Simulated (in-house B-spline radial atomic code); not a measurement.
# Binding energies in Rf⁹⁺

NIST's tabulated ground configuration is [Rn] 5f9; each binding energy is the energy of the ion with one electron taken from that subshell, relaxed, less that of the parent. All numbers are computed (Dirac-Hartree-Fock, average of configuration; Fermi nucleus of rms radius 5.95324 fm) with a radial B-spline atomic code at the basis-set limit, not measured. Energies include first-order Breit, QED and recoil terms.

| subshell | X-ray name | binding energy (eV) | -ε (eV) | relaxation (eV) |
| --- | --- | --- | --- | --- |
| 1s | K | 156967 | 158226.4 | 115.1 |
| 2s | L1 | 31146.7 | 31385.3 | 67.2 |
| 2p1/2 | L2 | 30142.1 | 30391.9 | 74.2 |
| 2p3/2 | L3 | 23041.5 | 23194.8 | 64.9 |
| 3s | M1 | 8364.2 | 8439.2 | 37.4 |
| 3p1/2 | M2 | 7903.1 | 7980.3 | 39.5 |
| 3p3/2 | M3 | 6203.1 | 6255.8 | 34.4 |
| 3d3/2 | M4 | 5500.2 | 5552.4 | 38.6 |
| 3d5/2 | M5 | 5187.7 | 5234.2 | 37.1 |
| 4p1/2 | N2 | 2223.4 | 2250.2 | 17.4 |
| 4p3/2 | N3 | 1749.6 | 1768.5 | 14.8 |
| 4d3/2 | N4 | 1412.4 | 1430.2 | 15.4 |
| 4d5/2 | N5 | 1330.4 | 1346.4 | 14.7 |
| 5s | O1 | 713 | 721.8 | 6.2 |
| 5p1/2 | O2 | 619 | 627.3 | 6.0 |
| 5p3/2 | O3 | 492.2 | 497.7 | 4.7 |
| 5d3/2 | O4 | 351.8 | 356.3 | 4.1 |
| 5d5/2 | O5 | 332.6 | 336.5 | 3.8 |
| 6s | P1 | 226.1 | 227.8 | 1.0 |
| 6p1/2 | P2 | 190.2 | 191.6 | 0.9 |
| 5f | - | 171.3 | 173.7 | 2.6 |
| 6p3/2 | P3 | 160.4 | 161.2 | 0.6 |

Relaxation = -ε minus the binding energy without Breit, QED and recoil terms.

Emission lines follow as differences of binding energies, with λ = 12398.42 eV·Å / E:

```json
{"line": "K-L3", "holes": "1s → 2p3/2", "energy (eV)": "133925.1", "wavelength (Å)": "0.092577"}
{"line": "K-L2", "holes": "1s → 2p1/2", "energy (eV)": "126824.5", "wavelength (Å)": "0.09776"}
{"line": "K-M3", "holes": "1s → 3p3/2", "energy (eV)": "150763.5", "wavelength (Å)": "0.082238"}
{"line": "L3-M5", "holes": "2p3/2 → 3d5/2", "energy (eV)": "17853.8", "wavelength (Å)": "0.69444"}
{"line": "L2-M4", "holes": "2p1/2 → 3d3/2", "energy (eV)": "24641.9", "wavelength (Å)": "0.50314"}
{"line": "L1-M3", "holes": "2s → 3p3/2", "energy (eV)": "24943.6", "wavelength (Å)": "0.49706"}
{"line": "L3-M1", "holes": "2p3/2 → 3s", "energy (eV)": "14677.3", "wavelength (Å)": "0.84473"}
{"line": "L2-N4", "holes": "2p1/2 → 4d3/2", "energy (eV)": "28729.7", "wavelength (Å)": "0.43155"}
```

What screening constant σ does Moseley's law, E = (3/4)·13.6057 eV·(Z - σ)², need for K-L3?

σ = -10.56.

Moseley's non-relativistic formula needs a falling, then negative, screening constant for heavy elements, because relativity binds the 1s electron more strongly than the formula allows.

What does it cost to remove both a 2s and a 3p3/2 electron?

37504 eV, which is 153.7 eV more than the two single binding energies together.

What does it cost to remove both a 3s and a 5d5/2 electron?

8729.3 eV, which is 32.51 eV more than the two single binding energies together.

What does it cost to remove both a 2p3/2 and a 3d5/2 electron?

28389 eV, which is 159.4 eV more than the two single binding energies together.

Timing: 39 timed runs behind this needed 1.8 to 3.2 s of wall time each (median 2.5 s), on one thread (processor not recorded).
